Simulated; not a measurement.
input.yaml

```yaml
crystal:
  periodic: [false, false, false]
  atoms:
    - { symbol: Si, position_ang: [0.00027, -4.0e-06, -0.02811] }
    - { symbol: H, position_ang: [7.1e-05, -6.7e-05, 1.578318] }
    - { symbol: H, position_ang: [1.408385, 0.001589, -0.509884] }
    - { symbol: H, position_ang: [-0.705046, 1.218635, -0.510133] }
    - { symbol: H, position_ang: [-0.702322, -1.220171, -0.510247] }
    - { symbol: C, position_ang: [9.0e-06, -4.3e-05, 3.194116] }
    - { symbol: F, position_ang: [-0.679246, -1.054592, 3.616514] }
    - { symbol: F, position_ang: [1.252929, -0.060978, 3.616454] }
    - { symbol: F, position_ang: [-0.57365, 1.115529, 3.616374] }
magnetization:
  spin_polarized: true
  initial_magnetization: 1
basis:
  gaussian: { orbitals: "6-31G*" }
hamiltonian:
  xc: pbe0
  dispersion: d4
md:
  timestep: 0.5
  n_steps: 200
  ensemble: nve
  temperature: 100.0
  initial_velocities: maxwell_boltzmann
  seed: 2600
```

Run as:

```bash
$ dft run input.yaml --threads 2 --pin off --max-ram 3072MiB --backend cpu --events-out ev --progress --plain --runs-dir out
```

Hardware: 2 threads of Arm Neoverse V1 (shared host).

Roughly how long does this run take, and how much memory?

10 min, with a peak of 0.24 GiB, for 201 ionic steps.
